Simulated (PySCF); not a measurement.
Geometry:
| atom | x (Å) | y (Å) | z (Å) |
| --- | --- | --- | --- |
| In1 | 1.096 | 1.621 | -0.966 |
| H2 | 2.684 | 2.218 | -1.208 |
| H3 | -0.458 | 2.145 | -1.480 |
| O4 | 1.241 | -0.026 | 0.166 |
| C5 | 0.285 | -0.910 | 0.649 |
| C6 | -1.150 | -0.600 | 0.270 |
| H7 | 0.530 | -1.935 | 0.300 |
| H8 | 0.356 | -0.952 | 1.756 |
| H9 | -1.839 | -1.349 | 0.691 |
| H10 | -1.461 | 0.389 | 0.646 |
| H11 | -1.285 | -0.601 | -0.825 |

- GIAO KT2/pcSseg-1 (def2-TZVP on In) shieldings
- geometry: PBE0-D3(BJ)/def2-SVP
- run in PySCF
- a single conformation, isolated molecule, averaged over atoms made equivalent by symmetry, fast rotation or ring inversion, scalar relativity only through the core potential

Referencing at the same level of theory: 13C and 1H against TMS; 17O vs H2O.

```json
{"atoms": "H7/H8", "nucleus": "1H", "count": "2", "δ (ppm)": "4.59"}
{"atoms": "C5", "nucleus": "13C", "count": "1", "δ (ppm)": "?"}
{"atoms": "O4", "nucleus": "17O", "count": "1", "δ (ppm)": "238.1"}
{"atoms": "C6", "nucleus": "13C", "count": "1", "δ (ppm)": "?"}
{"atoms": "H2/H3", "nucleus": "1H", "count": "2", "δ (ppm)": "6.31"}
{"atoms": "H9/H10/H11", "nucleus": "1H", "count": "3", "δ (ppm)": "1.45"}
```

**Question.** Estimate the values marked ?.

**Answer.** 
- C5: 71.7 ppm, carbon bonded to C, O, 2 H
- C6: 28.8 ppm, carbon bonded to C, 3 H

In is described by an effective core potential, so it has no shielding of its own here; spin–orbit effects on the atoms bonded to it, which can be large, are absent, and the values of these neighbours are rough. Shifts are as computed, not scaled to solution data. Of 1211 compounds with measured shifts, 218 miss one by over three times the rms of a fit or turn the order of signals round; such compounds aren't used in these exercises. Experimental scales use liquid or dissolved standards, which lie at an offset from isolated H2O (liquid H2O: subtract about 36 ppm).

Cost: the KT2/pcSseg-1 In:def2-TZVP NMR shielding run behind this (11 atoms in its input) took 12 s of wall time on one thread (processor not recorded).
